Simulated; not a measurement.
Reaction (ligand exchange at a P–S bond): `OCSP` + `O[SiH2]O` → `O[SiH2]OP` + `OCS`

Program: an electronic-structure code. Geometries: PBE0-D4/def2-TZVP. ΔE: electronic, gas phase. CCSD(T)/CBS is the MP2 limit (def2-TZVPP, def2-QZVPP) plus CCSD(T) − MP2 in def2-TZVPP, frozen cores. Functionals use def2-TZVPP. One conformer a species, not always the lowest.

(1) Is it downhill or uphill in electronic energy at CCSD(T)/CBS, and by how much? (An estimate is asked.)

(2) What do these levels give: PBE0-D4, ωB97X-V, ωB97M-V, PBE-QIDH, PBE, PBE0, CAM-B3LYP, SCS-MP2/def2-TZVPP, HF/def2-QZVPP, MP2/def2-QZVPP, HF/CBS(def2), MP2/CBS(def2)? (An estimate is asked.)

Largest T1 diagnostic among the species: 0.013.

Answers

(1) The calculation gave: Uphill: ΔE = +8.1 kcal/mol.

(2) The program gave: PBE0-D4 10.1, ωB97X-V 6.9, ωB97M-V 7.4, PBE-QIDH 8.9, PBE 11.1, PBE0 9.8, CAM-B3LYP 5.6, SCS-MP2/def2-TZVPP 6.4, HF/def2-QZVPP 1.8, MP2/def2-QZVPP 8.9, HF/CBS(def2) 1.7, MP2/CBS(def2) 9.4 kcal/mol.

In def2-TZVPP, CCSD(T) changes the Hartree–Fock value by +4.9 kcal/mol (the triples alone add +1.2 kcal/mol) and MP2 changes it by +6.2 kcal/mol. From BLYP to BHLYP (50 % exact exchange), in def2-TZVPP and without D4, ΔE moves by −2.4 kcal/mol.

Wall times of runs on species here (7 to 9 atoms): PBE0-D4/def2-TZVPP single point (4 runs), 0.9 to 7 s each; PBE0-D4/def2-TZVP vibrational analysis (4 runs), 27 s to 4.5 min each. They ran on 2 to 4 threads of various Arm Neoverse and Intel Xeon processors. The hosts were shared, so the times are rough. The program was a development build.
